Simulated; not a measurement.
Species: Sm3+. Configuration: [Xe] 4f5.

Method: non-relativistic Kohn-Sham, exchange-only B88, spin-polarised, spherical densities, point nucleus; open shells are filled with parallel spins first (spin-orbit coupling, left out, can overturn this in heavy ions); relativity is left out, which matters for an element this heavy; computed with a radial shooting solver on a logarithmic mesh with Libxc functionals.

Energy parts (eV):
total: -273032.74
kinetic: 273032.74
electron-nucleus: -645932.62
Hartree: 105945.61
exchange: -6078.46

Orbitals (lengths in bohr, moments of r in powers of bohr; r(max) is where P^2 peaks):
| orbital | occ. | eigenvalue (eV) | r(max) | <r> | <r^4> |
|---|---|---|---|---|---|
| 1s up | 1 | -44080.51 | 0.01622 | 0.02447 | 1.619e-06 |
| 1s down | 1 | -44080.51 | 0.01622 | 0.02447 | 1.619e-06 |
| 2s up | 1 | -6988.597 | 0.08901 | 0.1044 | 0.0002756 |
| 2s down | 1 | -6988.545 | 0.08901 | 0.1044 | 0.0002755 |
| 2p up | 3 | -6638.489 | 0.06933 | 0.08858 | 0.0001762 |
| 2p down | 3 | -6638.461 | 0.06933 | 0.08858 | 0.0001762 |
| 3s up | 1 | -1549.988 | 0.2488 | 0.2708 | 0.01046 |
| 3s down | 1 | -1547.737 | 0.2487 | 0.2706 | 0.01043 |
| 3p up | 3 | -1395.475 | 0.2360 | 0.2605 | 0.009645 |
| 3p down | 3 | -1393.416 | 0.2358 | 0.2603 | 0.009606 |
| 3d up | 5 | -1107.367 | 0.1889 | 0.2320 | 0.007091 |
| 3d down | 5 | -1105.873 | 0.1888 | 0.2317 | 0.007050 |
| 4s up | 1 | -328.3490 | 0.5697 | 0.6117 | 0.2582 |
| 4s down | 1 | -323.6166 | 0.5695 | 0.6118 | 0.2585 |
| 4p up | 3 | -268.8353 | 0.5763 | 0.6272 | 0.2979 |
| 4p down | 3 | -264.1136 | 0.5761 | 0.6274 | 0.2987 |
| 4d up | 5 | -163.2595 | 0.5867 | 0.6668 | 0.4292 |
| 4d down | 5 | -158.5715 | 0.5865 | 0.6677 | 0.4340 |
| 5s up | 1 | -65.1653 | 1.313 | 1.449 | 8.067 |
| 5s down | 1 | -62.9736 | 1.328 | 1.471 | 8.605 |
| 5p up | 3 | -48.5484 | 1.426 | 1.607 | 12.73 |
| 5p down | 3 | -46.8186 | 1.448 | 1.638 | 13.78 |
| 4f up | 5 | -36.5613 | 0.5911 | 0.8590 | 2.115 |
| 4f down | 0 | -32.3106 | 0.5933 | 0.8878 | 2.638 |

The highest occupied level is 4f up at -36.561 eV. The spin density at the nucleus is 0.280 e/bohr^3 (1s 0.002, 2s -0.243, 3s -3.451, 4s 0.558, 5s 3.414). Summed over all electrons, <r^2> = 37.32 bohr^2, which gives a Langevin (diamagnetic) susceptibility term of -29.6 x 10^-6 cm^3/mol. Spin moment in Bohr magnetons: 5. For comparison, the ionisation energy in NIST's Atomic Spectra Database is 41.6 eV (semi-empirical). In exact Kohn-Sham theory the highest level is minus the ionisation energy, but local and semilocal functionals leave it too shallow, through self-interaction and a potential that decays too fast; potentials with the right tail come closer. The density falls to 0.001 e/bohr^3 at r = 3.36 bohr.

The run behind this needed 0.22 s of wall time on one thread (processor not recorded).
